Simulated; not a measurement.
Calculated with an electronic-structure code (gas phase, PBE0-D4/def2-TZVP geometries, no zero-point term in ΔE). CCSD(T)/CBS adds triple-zeta CCSD(T) − MP2 to the extrapolated MP2 energy (def2 sets, frozen cores). This one scheme is used for every species. Functionals use def2-TZVPP. B3LYP here is the variant with VWN-RPA as its local correlation; programs differ in this. Each species was taken in one conformer, which may not be the lowest.

`[SiH3]BOC[SiH3]` + `OCCO` → `OCCO[SiH3]` + `BOC[SiH3]`  (cleavage of the Si–B bond)

`[SiH3]BOC[SiH3]`:

```xyz
14

Si    2.378    1.577   -0.360
B     0.697    0.457   -0.243
O     0.230    0.099    0.959
C    -0.940   -0.693    1.154
Si   -1.945   -1.230   -0.366
H     2.111    2.816   -1.146
H     3.437    0.820   -1.089
H     2.916    1.971    0.971
H     0.106    0.101   -1.236
H    -0.639   -1.590    1.707
H    -1.602   -0.134    1.823
H    -1.185   -2.129   -1.270
H    -2.481   -0.074   -1.126
H    -3.083   -1.991    0.221
```

`OCCO`:

Cartesian coordinates in Å:
```
O -0.053 -1.663 0.364
C -0.439 -0.347 0.673
C 0.459 0.662 -0.005
O 0.469 0.464 -1.409
H 0.159 -1.669 -0.576
H -1.485 -0.164 0.377
H -0.382 -0.232 1.759
H 1.492 0.515 0.321
H 0.158 1.684 0.258
H -0.379 0.750 -1.762
```

`OCCO[SiH3]`:

```xyz
13

O     2.148   -0.194   -1.033
C     1.771   -0.105    0.318
C     0.313   -0.438    0.513
O    -0.449    0.486   -0.245
Si   -2.092    0.422   -0.319
H     1.527    0.349   -1.529
H     1.966    0.900    0.720
H     2.386   -0.817    0.874
H     0.117   -1.461    0.165
H     0.052   -0.374    1.577
H    -2.510    1.526   -1.213
H    -2.685    0.596    1.036
H    -2.544   -0.889   -0.863
```

`BOC[SiH3]`:

```xyz
11

B     0.354   -1.912   -0.766
O    -0.067   -1.156    0.257
C     0.503    0.116    0.548
Si   -0.770    1.488    0.265
H    -0.207   -2.955   -0.931
H     1.256   -1.533   -1.466
H     0.821    0.112    1.595
H     1.394    0.288   -0.068
H    -1.182    1.490   -1.163
H    -1.960    1.269    1.125
H    -0.141    2.792    0.605
```

| level | ΔE (kcal/mol) | difference from CCSD(T)/CBS |
| --- | --- | --- |
| PBE-D4 | -21.2 | 6.0 |
| r2SCAN-D4 | -25.5 | 1.7 |
| PBE0-D4 | -23.2 | 4.0 |
| B3LYP-D4 | -27.5 | -0.3 |
| ωB97X-V | -26.7 | 0.5 |
| ωB97M-V | -27.3 | -0.1 |
| B2PLYP | -28.7 | -1.5 |
| PBE | -21.3 | 5.9 |
| r2SCAN | -25.5 | 1.7 |
| PBE0 | -23.2 | 4.0 |
| B3LYP | -27.6 | -0.4 |
| HF/def2-TZVPP | -34.0 | -6.8 |
| MP2/def2-TZVPP | -29.4 | -2.2 |
| SCS-MP2/def2-TZVPP | -30.2 | -3.0 |
| CCSD/def2-TZVPP | -27.9 | -0.7 |
| CCSD(T)/def2-TZVPP | -27.0 | 0.2 |
| HF/def2-QZVPP | -34.6 | -7.4 |
| MP2/def2-QZVPP | -29.7 | -2.5 |
| SCS-MP2/def2-QZVPP | -30.5 | -3.3 |
| HF/CBS(def2) | -34.6 | -7.4 |
| MP2/CBS(def2) | -29.6 | -2.4 |
| CCSD/CBS(def2) | -28.1 | -0.9 |
| CCSD(T)/CBS | -27.2 | 0 |

Largest T1 diagnostic among the species: 0.015.

From PBE to PBE0 (25 % exact exchange), in def2-TZVPP and without D4, ΔE moves by −2.0 kcal/mol. In def2-TZVPP, CCSD(T) changes the Hartree–Fock value by +7.1 kcal/mol (the triples alone add +0.9 kcal/mol) and MP2 changes it by +4.7 kcal/mol.

CCSD(T)/CBS has its own doubt, a few kJ/mol and more with outer-core shells, so smaller differences from it don't rank the levels.

Wall-clock times of runs on species here (10 to 14 atoms): PBE-D4/def2-TZVPP single point (4 runs), 2.8 to 4 s each on 2 to 4 threads; B3LYP-D4/def2-TZVPP single point (4 runs), 4.1 to 7.5 s each on 2 to 4 threads; wB97X-V/def2-TZVPP single point (4 runs), 7 to 12 s each on 2 to 4 threads; CCSD(T)/def2-QZVPP single point, 20 s on one NVIDIA H100 GPU, with 2 threads; MP2/def2-QZVPP single point (3 runs), 30 to 46 s each on 2 to 4 threads; CCSD(T)/def2-TZVPP single point (4 runs), 11 s to 18 min each on 2 to 4 threads, plus one NVIDIA H100 GPU for one of the runs. They ran on AMD EPYC 7R13 or Arm Neoverse V1. The hosts and some GPUs were shared, and the program was a development build.
